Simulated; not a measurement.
`C#CCC(C)=O` + `F[CH2][SnH3]` → `C#C[CH](F)[SnH3]` + acetone  (formal exchange of groups at a C–C bond)

Gas-phase electronic energies from the program, PBE0-D4/def2-TZVP geometries. CBS: MP2 limit from def2 TZ/QZ plus the TZ coupled-cluster correction, frozen cores. Functionals use def2-TZVPP. Elements past krypton have def2 core potentials. For Sn outer-core shells are correlated without core-valence functions, which leaves a few kJ/mol of doubt a bond. Each species was taken in one conformer, which may not be the lowest.

```json
{"level": "PBE0", "ΔE (eV)": "-0.11"}
{"level": "HF/def2-TZVPP", "ΔE (eV)": "-0.07"}
{"level": "CCSD/def2-TZVPP", "ΔE (eV)": "-0.09"}
{"level": "SCS-MP2/def2-QZVPP", "ΔE (eV)": "-0.09"}
```

**Question.** What does CCSD(T)/CBS give? (Best estimate.)

**Answer.** The calculation gave: -0.10 eV. The listed levels differ from it by -0.01, 0.03, 0.01, 0.01 eV.

Largest T1 diagnostic among the species: 0.014.

CCSD(T)/CBS has its own doubt, a few kJ/mol and more with outer-core shells, so smaller differences from it don't rank the levels.

Wall times of runs on species here (8 to 12 atoms): PBE0-D4/def2-TZVPP single point (4 runs), 1.2 to 3.1 s each; PBE0-D4/def2-TZVP vibrational analysis (3 runs), 65 s to 2.3 min each. They ran on 2 to 4 threads of various AMD EPYC and Intel Xeon processors (where recorded). Some hosts were shared, so the times are rough. The program was a development build.
